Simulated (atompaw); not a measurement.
**Ranking PAW (atompaw) potentials for Pu (Z = 94)**

All share these settings but for the change named:

plutonium, PAW, made with atompaw 4.2.0.5 (PBEsol, scalar-relativistic). Core [Xe] 4f14 5d10, reference 5f6 6s2 6p6 6d0 7s2 7p0. Waves: 6s (bound); 7s (bound); 6p (bound); 7p (bound, empty); 6d (bound, empty); 6d channel at 1.3 Ry; 5f (bound); 5f channel at 0.55 Ry. Local part: bessel scheme, radius 2.20 bohr. Core correction: smooth core density matched at 1.80 bohr. Augmentation charge: besselshape compensation charge, radius 2.70 bohr; PAW radius 3.00 bohr; waves and projectors: bloechl.

Cutoff: the first of the cutoffs (Ry, on a coarse ladder) from which the occupation-weighted sum of valence levels, in a spherical-Bessel basis at the reference potential, stays within 10 and 1 mRy of its value at 400 Ry; the density cutoff is not measured.

The base gives 25 Ry.

Of 8 variants that were run, those that failed, showed a ghost or another fault, or gave nearly equal values are left out.

A variant can come out equal or close to the base.

Task: Rank these variants from softest to hardest (loose cutoff).
A. all radii scaled by about 1.19 (s 1.84, p 3.26, d 3.56, f 1.42 bohr); local potential bessel scheme, radius 2.62 bohr; augmentation besselshape compensation charge, radius 3.20 bohr; PAW radius 3.56 bohr; waves and projectors: bloechl; core correction smooth core density matched at 2.14 bohr
B. functional PBE
C. core [Xe] 4f14, valence charge 26; reference 5d10 5f6 6s2 6p6 6d0 7s2 7p0; waves now 6s (bound); 7s (bound); 6p (bound); 7p (bound); 5d (bound); 6d (bound); 5f (bound); 5f channel at 4.95 Ry; local potential bessel scheme, radius 2.30 bohr; core correction smooth core density matched at 2.00 bohr; augmentation besselshape compensation charge, radius 2.25 bohr; PAW radius 3.00 bohr; waves and projectors: bloechl

Result: A (18 Ry), B (25 Ry), C (35 Ry).

Run times: 4 timed runs behind this took 16 to 22 s of wall time each, on one thread (processor not recorded).
